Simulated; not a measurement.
All-electron atom: Ni3+ in [Ar] 3d7. All-electron calculation, scalar-relativistic Kohn-Sham, exchange-only r2SCAN, spin-polarised, spherical densities, finite nucleus; open shells are filled with parallel spins first; meta-GGA in the generalised Kohn-Sham scheme; Fermi nuclear charge, rms radius 3.7757 fm. Program: a radial shooting solver on a logarithmic mesh with Libxc functionals.

Unscreened Slater integrals over Kohn-Sham orbitals (hartree). They are taken over the spin-up orbitals.

\begin{tabular}{lr}
integral & value \\ \hline
F0(3d,3d) & 1.0436 \\
F2(3d,3d) & 0.48807 \\
F4(3d,3d) & 0.30469 \\
F0(3d,3p) & 1.1029 \\
F2(3d,3p) & 0.52537 \\
G1(3d,3p) & 0.64838 \\
G3(3d,3p) & 0.39530 \\
F0(3d,3s) & 1.1247 \\
G2(3d,3s) & 0.49438 \\
F0(3p,3p) & 1.1776 \\
F2(3p,3p) & 0.59043 \\
F0(3p,3s) & 1.2015 \\
G1(3p,3s) & 0.79693 \\
F0(3s,3s) & 1.2277 \\
\end{tabular}

Derived for the open shells (J is the average intra-shell exchange parameter used in DFT+U). 3d: Racah B = F2/49 - 5 F4/441 = 0.006506 hartree, C = 35 F4/441 = 0.02418 hartree, C/B = 3.72, F4/F2 = 0.624, J = (F2 + F4)/14 = 0.05663 hartree.

The run behind this needed 0.11 s of wall time on one thread (processor not recorded).
